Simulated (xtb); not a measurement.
xtb input (GFN1-xTB):

```bash
xtb mol.xyz --gfn 1 --sp --chrg 0 --uhf 2
```
mol.xyz:
```
4

O     -1.82107467    -0.25968303     0.01008893
B     -0.82446593     0.47714154    -0.51343652
B      0.72059215     0.06902151     0.02539091
O      1.88599578    -0.08166887     0.29493958
```

End of the output:

```
         :::::::::::::::::::::::::::::::::::::::::::::::::::::
         ::                     SUMMARY                     ::
         :::::::::::::::::::::::::::::::::::::::::::::::::::::
         :: total energy             -12.110197570373 Eh    ::
         :: gradient norm              0.117654745929 Eh/a0 ::
         :: HOMO-LUMO gap              1.228819723518 eV    ::
         ::.................................................::
         :: SCC energy               -12.206440759806 Eh    ::
         :: -> electrostatic           0.076801529532 Eh    ::
         :: repulsion energy           0.097080718007 Eh    ::
         :: dispersion energy         -0.000837528574 Eh    ::
         :: halogen bond corr.         0.000000000000 Eh    ::
         :: add. restraining           0.000000000000 Eh    ::
         :: total charge               0.000000000000 e     ::
         :::::::::::::::::::::::::::::::::::::::::::::::::::::

           -------------------------------------------------
          |                Property Printout                |
           -------------------------------------------------

    * Orbital Energies and Occupations

         #    Occupation            Energy/Eh            Energy/eV
      -------------------------------------------------------------
         1        2.0000           -0.8069319             -21.9577
         2        2.0000           -0.7695336             -20.9401
         3        2.0000           -0.6408490             -17.4384
         4        2.0000           -0.6043037             -16.4439
         5        2.0000           -0.5943243             -16.1724
         6        2.0000           -0.5941648             -16.1680
         7        2.0000           -0.5590025             -15.2112
         8        2.0000           -0.5522527             -15.0276
         9        1.0000           -0.5041340             -13.7182
        10        1.0000           -0.3540978              -9.6355 (HOMO)
        11                         -0.3089395              -8.4067 (LUMO)
        12                         -0.2168022              -5.8995
        13                         -0.1564188              -4.2564
        14                          0.1097994               2.9878
Note: The following floating-point exceptions are signalling: IEEE_DENORMAL
normal termination of xtb
        15                          0.4397296              11.9657
        16                          1.1160475              30.3692
      -------------------------------------------------------------
                  HL-Gap            0.0451583 Eh            1.2288 eV
             Fermi-level           -0.4298558 Eh          -11.6970 eV

  Mulliken/CM5 charges         n(s)   n(p)   n(d)
     1O    -0.44745 -0.41408   1.779  4.669  0.000
     2B     0.36032  0.32781   1.057  1.583  0.000
     3B     0.51210  0.46559   0.976  1.512  0.000
     4O    -0.42498 -0.37932   1.723  4.702  0.000

Wiberg/Mayer (AO) data.
largest (>0.10) Wiberg bond orders for each atom

 ---------------------------------------------------------------------------
     #   Z sym  total        # sym  WBO       # sym  WBO       # sym  WBO
 ---------------------------------------------------------------------------
     1   8 O    2.067 --     2 B    1.791     3 B    0.192
     2   5 B    2.594 --     1 O    1.791     3 B    0.735
     3   5 B    3.089 --     4 O    2.162     2 B    0.735     1 O    0.192
     4   8 O    2.313 --     3 B    2.162
 ---------------------------------------------------------------------------

Topologies differ in total number of bonds
Writing topology from bond orders to xtbtopo.mol

 dipole moment from electron density (au)
     X       Y       Z
   0.1541   0.7992  -0.6779  total (Debye):    2.692

           -------------------------------------------------
          | TOTAL ENERGY              -12.110197570373 Eh   |
          | GRADIENT NORM               0.117654745929 Eh/α |
          | HOMO-LUMO GAP               1.228819723518 eV   |
           -------------------------------------------------

------------------------------------------------------------------------
------------------------------------------------------------------------
 total:
 SCF:
```
